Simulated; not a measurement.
`NBCCN` + `[OH][Al]([Cl])[Cl]` → `N[BH][Al]([Cl])[Cl]` + `NCCO`  (formal exchange of groups at a B–C bond)

Calculated with an electronic-structure code (gas phase, PBE0-D4/def2-TZVP geometries, no zero-point term in ΔE). CBS: MP2 limit from def2 TZ/QZ plus the TZ coupled-cluster correction, frozen cores. This one scheme is used for every species. DFT in def2-TZVPP. B3LYP here is the variant with VWN-RPA as its local correlation; programs differ in this. Each species was taken in one conformer, which may not be the lowest.

`NBCCN`:

Cartesian coordinates in Å:
```
N -1.735 -0.576 1.430
B -1.248 -0.052 0.237
C 0.032 0.866 0.184
C 0.967 0.454 -0.943
N 1.339 -0.944 -0.775
H -2.561 -1.147 1.482
H -1.281 -0.441 2.318
H -1.869 -0.283 -0.766
H 0.579 0.866 1.137
H -0.285 1.904 0.020
H 1.831 1.136 -0.996
H 0.436 0.542 -1.896
H 1.945 -1.256 -1.523
H 1.851 -1.068 0.091
```

`[OH][Al]([Cl])[Cl]`:

Cartesian coordinates in Å:
```
O 0.191 -0.958 0.896
Al 0.109 0.335 -0.170
Cl 1.589 1.780 -0.086
Cl -1.432 0.506 -1.555
H -0.457 -1.662 0.915
```

`N[BH][Al]([Cl])[Cl]`:

Cartesian coordinates in Å:
```
N 0.332 1.420 0.386
B -0.278 0.237 0.766
Al -0.198 -1.359 -0.621
Cl -1.001 -3.282 -0.394
Cl 0.798 -1.002 -2.449
H 0.798 1.548 -0.498
H 0.353 2.243 0.969
H -0.805 0.194 1.841
```

`NCCO`:

Cartesian coordinates in Å:
```
N -1.029 -1.097 0.210
C 0.311 -0.708 -0.195
C 0.603 0.692 0.278
O -0.283 1.569 -0.398
H -1.692 -0.434 -0.174
H -1.266 -2.008 -0.158
H 1.035 -1.385 0.269
H 0.479 -0.743 -1.283
H 0.448 0.741 1.363
H 1.648 0.947 0.059
H -0.256 2.427 0.030
```

CCSD(T)/CBS gives +54.1 kcal/mol.

(1) Another level gave +53.9 kcal/mol. Which?
A. PBE-D4/def2-TZVPP
B. B3LYP/def2-TZVPP
C. r2SCAN/def2-TZVPP
D. PBE0-D4/def2-TZVPP

Largest T1 diagnostic among the species: 0.012.

Results:

(1) C. r2SCAN 53.9, PBE-D4 48.9, PBE0-D4 50.6, B3LYP 52.1 kcal/mol.

From PBE to PBE0 (25 % exact exchange), in def2-TZVPP and without D4, ΔE moves by +1.8 kcal/mol.

CCSD(T)/CBS has its own doubt, a few kJ/mol and more with outer-core shells, so smaller differences from it don't rank the levels.

Wall times of runs on species here (5 to 14 atoms): PBE-D4/def2-TZVPP single point (4 runs), 1.6 to 7.5 s each on 2 to 4 threads; PBE0-D4/def2-TZVPP single point (4 runs), 1.8 to 7.5 s each on 2 to 4 threads; PBE0-D4/def2-TZVP relaxation (4 runs), 13 to 79 s each on 2 to 4 threads; CCSD(T)/def2-TZVPP single point (4 runs), 6 s to 2.2 min each on 2 to 4 threads, plus one NVIDIA H100 GPU for one of the runs; PBE0-D4/def2-TZVP vibrational analysis (3 runs), 37 s to 4.9 min each on 2 to 4 threads. They ran on various Arm Neoverse and Intel Xeon processors (where recorded). Some hosts and some GPUs were shared with other jobs. The program was a development build.
